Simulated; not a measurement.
Values are calculated unless marked as measured or tabulated.
Effect of the nuclear size on the lawrencium ion Lr24+, [Xe] 4f14 5d10 5f1. Code: a radial shooting solver on a logarithmic mesh with Libxc functionals. Model: Dirac Kohn-Sham, relativistic LDA (MacDonald-Vosko exchange, VWN5 correlation), spin-unpolarised, spherical densities, finite nucleus; open shells fill j = l - 1/2 first; Fermi nuclear charge, rms radius 5.95 fm. The rms radius is varied about that value; shifts are against it.

rms radius (fm) = 4.8642: total energy shift (eV) -360; density at nucleus (e/bohr^3) 1.79e+07; 1s1/2 shift (meV) -133000; 2s1/2 shift (meV) -25400; 5s1/2 shift (meV) -520; 5p1/2 shift (meV) -60.1; 6s1/2 (empty) shift (meV) -187; 5f5/2 shift (meV) 11.0; 6p1/2 (empty) shift (meV) -22.8
rms radius (fm) = 5.7562: total energy shift (eV) -64.7; density at nucleus (e/bohr^3) 1.579e+07; 1s1/2 shift (meV) -23900; 2s1/2 shift (meV) -4560; 5s1/2 shift (meV) -93.4; 5p1/2 shift (meV) -10.8; 6s1/2 (empty) shift (meV) -33.6; 5f5/2 shift (meV) 1.97; 6p1/2 (empty) shift (meV) -4.10
rms radius (fm) = 5.9465: total energy shift (eV) 0; density at nucleus (e/bohr^3) 1.541e+07; 1s1/2 shift (meV) 0.000; 2s1/2 shift (meV) 0.000; 5s1/2 shift (meV) 0.000; 5p1/2 shift (meV) 0.000; 6s1/2 (empty) shift (meV) 0.000; 5f5/2 shift (meV) 0.000; 6p1/2 (empty) shift (meV) 0.000
rms radius (fm) = 6.3628: total energy shift (eV) 143; density at nucleus (e/bohr^3) 1.466e+07; 1s1/2 shift (meV) 53100; 2s1/2 shift (meV) 10100; 5s1/2 shift (meV) 207; 5p1/2 shift (meV) 24.1; 6s1/2 (empty) shift (meV) 74.4; 5f5/2 shift (meV) -4.37; 6p1/2 (empty) shift (meV) 9.12
rms radius (fm) = 6.7136: total energy shift (eV) 266; density at nucleus (e/bohr^3) 1.408e+07; 1s1/2 shift (meV) 98500; 2s1/2 shift (meV) 18700; 5s1/2 shift (meV) 384; 5p1/2 shift (meV) 44.7; 6s1/2 (empty) shift (meV) 138; 5f5/2 shift (meV) -8.11; 6p1/2 (empty) shift (meV) 17.0

Slopes of the eigenvalues against <r^2> in GHz/fm^2, as finite differences over the two radii next to the reference (eigenvalue slopes, not the field-shift constants of lines): 1s1/2 2530000, 2s1/2 482000, 5s1/2 9880, 5p1/2 1150, 6s1/2 (empty) 3550, 5f5/2 -208, 6p1/2 (empty) 435.

Timing: 5 timed runs behind this took 0.13 s of wall time each, on one thread (processor not recorded).
